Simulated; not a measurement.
A set of 12 reactions (substitution), with CCSD(T)/CBS values in kJ/mol:

```json
{"reaction": "`OC[SiH]1BO1` + `O[SiH3]` → `OCO[SiH3]` + `B1O[SiH2]1`", "ΔE": "40.2"}
{"reaction": "`C[N](C)[In]([Cl])[Cl]` + `O[AsH][SiH3]` → `CO[AsH][SiH3]` + `C[NH][In]([Cl])[Cl]`", "ΔE": "27.6"}
{"reaction": "`CCCCCCC` + `BO` → `BOCCC` + `CCCC`", "ΔE": "35.8"}
{"reaction": "`C[O][Ga]([OH])[O]C` + `O[SiH](Cl)Cl` → `CO[SiH](Cl)Cl` + `C[O][Ga]([OH])[OH]`", "ΔE": "-11.7"}
{"reaction": "`O=C(/C=C(\\O)c1ccccc1)C(F)(F)F` + H₂S → `Sc1ccccc1` + `O=C(/C=C/O)C(F)(F)F`", "ΔE": "18.8"}
{"reaction": "`CC1=NB1` + `N=CO` → `C/N=C/O` + `B1C=N1`", "ΔE": "59.8"}
{"reaction": "`C[SiH](C)[GeH3]` + `C=CS` → `C=CSC` + `C[SiH2][GeH3]`", "ΔE": "44.7"}
{"reaction": "`C[CH](C)[Ga]([OH])[OH]` + `[NH2][Ga]([F])[F]` → `C[NH][Ga]([F])[F]` + `C[CH2][Ga]([OH])[OH]`", "ΔE": "38.5"}
{"reaction": "`[SiH3][SiH2]CCl` + H₂Te → `[SiH3][SiH2]C[TeH]` + HCl", "ΔE": "-51.1"}
{"reaction": "`F[CH2][SnH2][Cl]` + `[NH2][AlH2]` → `FC[NH][AlH2]` + `[Cl][SnH3]`", "ΔE": "5.5"}
{"reaction": "`O=C(S)CO` + NH₃ → `NC(=O)S` + CH₃OH", "ΔE": "-5.5"}
{"reaction": "`C/N=C(\\C)[SiH3]` + `COB(O)S` → `COB(S)OC` + `C/N=C\\[SiH3]`", "ΔE": "70.4"}
```

Isolated molecules relaxed with PBE0-D4/def2-TZVP; ΔE leaves out vibrations. CBS: MP2 limit from def2 TZ/QZ plus the TZ coupled-cluster correction, frozen cores. This one scheme is used for every species. Double bonds are as drawn, so ΔE can hold a change between cis and trans. DFT in def2-TZVPP. Elements past krypton have def2 core potentials. For As, Ga, Ge, In, Sn, Te outer-core shells are correlated without core-valence functions, which leaves a few kJ/mol of doubt a bond. Scalar relativity is left out up to krypton. Each species was taken in one conformer, which may not be the lowest.

Problem. Give the mean, mean absolute and largest difference (level minus CCSD(T)/CBS, kJ/mol) for: r2SCAN-D4, PBE0-D4, ωB97X-V, B2PLYP, PBE, r2SCAN, PBE0, SCS-MP2/def2-TZVPP, CCSD/def2-TZVPP, CCSD(T)/def2-TZVPP, HF/def2-QZVPP, MP2/def2-QZVPP, SCS-MP2/def2-QZVPP, CCSD/CBS(def2). (Estimate.)

Solution. Computed: 
| level | mean | mean absolute | largest |
| --- | --- | --- | --- |
| r2SCAN-D4 | -1.2 | 4.0 | 11.5 |
| PBE0-D4 | -1.5 | 3.7 | 9.1 |
| ωB97X-V | -3.0 | 5.4 | 13.9 |
| B2PLYP | -3.1 | 5.6 | 13.6 |
| PBE | -2.8 | 6.6 | 17.1 |
| r2SCAN | -1.7 | 4.8 | 13.1 |
| PBE0 | -2.5 | 6.0 | 15.6 |
| SCS-MP2/def2-TZVPP | -2.0 | 2.5 | -6.2 |
| CCSD/def2-TZVPP | -1.5 | 3.3 | -8.1 |
| CCSD(T)/def2-TZVPP | -0.8 | 2.4 | -7.1 |
| HF/def2-QZVPP | -8.6 | 13.3 | 27.1 |
| MP2/def2-QZVPP | 1.3 | 2.8 | -6.9 |
| SCS-MP2/def2-QZVPP | -1.4 | 1.5 | -3.9 |
| CCSD/CBS(def2) | -0.7 | 1.3 | 3.2 |

The largest T1 diagnostic in the set is 0.017, for `B1O[SiH2]1` (customary mark 0.02).

CCSD(T)/CBS is a level of theory with its own doubt, and the functionals carry their triple-zeta basis error, so these figures describe this set and don't rank the functionals.

Wall times of runs on species here (2 to 23 atoms): PBE0-D4/def2-TZVPP single point (48 runs), 0.2 to 9 s each on 2 to 11 threads, plus one NVIDIA H100 GPU for 9 of the runs; wB97X-V/def2-TZVPP single point (48 runs), 0.45 to 22 s each on 2 to 11 threads, plus one NVIDIA H100 GPU for 9 of the runs; PBE0-D4/def2-TZVP relaxation (48 runs), 0.6 s to 2.7 min each on 2 to 11 threads, plus one NVIDIA H100 GPU for 11 of the runs; PBE0-D4/def2-TZVP vibrational analysis (33 runs), 1.5 s to 13 min each on 2 to 4 threads, plus one NVIDIA H100 GPU for 3 of the runs. They ran on various AMD EPYC, Arm Neoverse and Intel Xeon processors (where recorded). Some hosts and some GPUs were shared with other jobs. The program was a development build.
